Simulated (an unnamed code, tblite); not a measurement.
Spin states of RuCp(CO)2Et (C9H10O2Ru), formally d⁶, each relaxed with PBE-D4/def2-SVP in the unnamed code. Electronic energies in the gas phase.

In the def2 sets Ru takes a core potential; there is no spin–orbit coupling. The xTB rows come from tblite. B3LYP takes the VWN-RPA correlation. HSE06 is defined as in plane-wave codes, on full-range PBE exchange. Correlated methods freeze 11 core orbitals; core or outer-core shells of Ru are correlated, in sets that lack core-valence functions. The rows differ in basis, and correlated rows in double-zeta sets carry the largest basis error. Single mean-field runs in def2-TZVP are fitted with def2-universal-jkfit.

Singlet geometry:

| atom | x (Å) | y (Å) | z (Å) |
| --- | --- | --- | --- |
| Ru1 | -0.7136 | 0.1132 | 0.1582 |
| C2 | 1.1477 | 1.2070 | -0.6543 |
| C3 | 1.0539 | 1.4564 | 0.7505 |
| C4 | -0.1733 | 2.1846 | 0.9882 |
| C5 | -0.8287 | 2.3632 | -0.2658 |
| C6 | -0.0138 | 1.7484 | -1.2907 |
| H7 | 1.9593 | 0.6670 | -1.1559 |
| H8 | 1.7959 | 1.1768 | 1.5074 |
| H9 | -0.5296 | 2.5435 | 1.9610 |
| H10 | -1.7804 | 2.8828 | -0.4283 |
| H11 | -0.2288 | 1.7328 | -2.3654 |
| C12 | -2.3424 | -0.4002 | -0.5485 |
| O13 | -3.3825 | -0.6809 | -0.9979 |
| C14 | -1.0724 | -0.8142 | 1.7168 |
| O15 | -1.2953 | -1.3717 | 2.7183 |
| C16 | 0.1393 | -1.6936 | -0.6512 |
| C17 | 1.3766 | -2.1887 | 0.0886 |
| H18 | 0.3759 | -1.4398 | -1.7060 |
| H19 | -0.6269 | -2.4926 | -0.6829 |
| H20 | 1.8213 | -3.0727 | -0.4235 |
| H21 | 2.1739 | -1.4193 | 0.1542 |
| H22 | 1.1441 | -2.5019 | 1.1272 |

Triplet geometry:

```xyz
22

Ru   -0.0658    0.5026   -0.3968
C     0.5608   -1.7855   -0.1247
C     1.7958   -1.1304   -0.4593
C     1.6801   -0.6175   -1.7844
C     0.3557   -0.8953   -2.2501
C    -0.3199   -1.6760   -1.2445
H     0.3475   -2.3095    0.8149
H     2.6764   -1.0503    0.1901
H     2.4337   -0.0221   -2.3135
H    -0.0475   -0.6363   -3.2368
H    -1.3328   -2.0890   -1.3204
C    -1.4103    1.5656   -1.0429
O    -2.2887    2.2134   -1.4595
C     1.0966    2.1272   -0.2616
O     1.2415    3.1458    0.3067
C    -1.3734    0.1890    1.2564
C    -0.5097    0.5624    2.4566
H    -1.6782   -0.8766    1.2758
H    -2.2956    0.7999    1.2167
H    -1.0717    0.3972    3.4069
H     0.4173   -0.0456    2.5258
H    -0.2119    1.6310    2.4445
```

Only these spin states were relaxed. A quintet, which d6 allows, wasn't run and may lie lower.

Second-order perturbation terms are unreliable where d shells bring near-degenerate states, and here MP2/def2-TZVP lies more than 0.4 eV from the median of the functionals without such a term.

```json
{"level": "GFN1-xTB", "triplet − singlet (kJ/mol)": "210.4", "lowest of these": "singlet", "remarks": "–"}
{"level": "GFN2-xTB", "triplet − singlet (kJ/mol)": "219.5", "lowest of these": "singlet", "remarks": "–"}
{"level": "HF/def2-SVP", "triplet − singlet (kJ/mol)": "180.6", "lowest of these": "singlet", "remarks": "test for broken spin undecided (singlet)"}
{"level": "HF/def2-TZVP", "triplet − singlet (kJ/mol)": "181.1", "lowest of these": "singlet", "remarks": "–"}
{"level": "PBE-D4/def2-TZVP", "triplet − singlet (kJ/mol)": "229.1", "lowest of these": "singlet", "remarks": "–"}
{"level": "r2SCAN-D4/def2-TZVP", "triplet − singlet (kJ/mol)": "225.0", "lowest of these": "singlet", "remarks": "–"}
{"level": "B3LYP-D4/def2-TZVP", "triplet − singlet (kJ/mol)": "221.9", "lowest of these": "singlet", "remarks": "–"}
{"level": "PBE0-D4/def2-TZVP", "triplet − singlet (kJ/mol)": "234.8", "lowest of these": "singlet", "remarks": "–"}
{"level": "HSE06-D4/def2-TZVP", "triplet − singlet (kJ/mol)": "234.5", "lowest of these": "singlet", "remarks": "–"}
{"level": "RPA@PBE/def2-TZVP", "triplet − singlet (kJ/mol)": "243.6", "lowest of these": "singlet", "remarks": "–"}
{"level": "MP2/def2-TZVP", "triplet − singlet (kJ/mol)": "324.6", "lowest of these": "singlet", "remarks": "test for broken spin undecided (singlet)"}
{"level": "CCSD(T)/def2-SVP", "triplet − singlet (kJ/mol)": "247.8", "lowest of these": "singlet", "remarks": "test for broken spin undecided (singlet)"}
```

```tsv
state	donor atoms	mean metal–ligand distance (Å)	range (Å)	Mulliken spin on the metal (PBE0)
singlet	8	2.167	1.85–2.31	0
triplet	8	2.255	1.83–2.50	1.21
```

⟨S²⟩ at PBE0-D4/def2-TZVP: singlet 0.00 (pure 0.00), triplet 2.02 (pure 2.00).

Change of the triplet − singlet gap on mixing in exact exchange, in kJ/mol: PBE to PBE0 (25 % exact exchange) 5.7.

The xTB methods have no spin-polarisation term.

Cost: timed runs behind this (inputs of 22 atoms), on AMD EPYC 7R13, plus one NVIDIA H100 GPU. Among them: MP2/def2-TZVP single point in the unnamed code (2 runs), 9 to 11 s each on one NVIDIA H100 GPU, with 2 threads; PBE0-D4/def2-TZVP single point in the unnamed code (2 runs), 9.5 to 16 s each on one NVIDIA H100 GPU, with 2 threads; PBE-D4/def2-TZVP single point in the unnamed code (2 runs), 10 to 17 s each on one NVIDIA H100 GPU, with 2 threads; CCSD(T)/def2-SVP single point in the unnamed code (2 runs), 20 to 56 s each on one NVIDIA H100 GPU, with 2 threads; PBE-D4/def2-SVP relaxation in the unnamed code (2 runs), 20 s to 1.8 min each on one NVIDIA H100 GPU, with 2 threads. Each time covers all that its run computed. The hosts and some GPUs were shared with other jobs. The unnamed code was a development build.
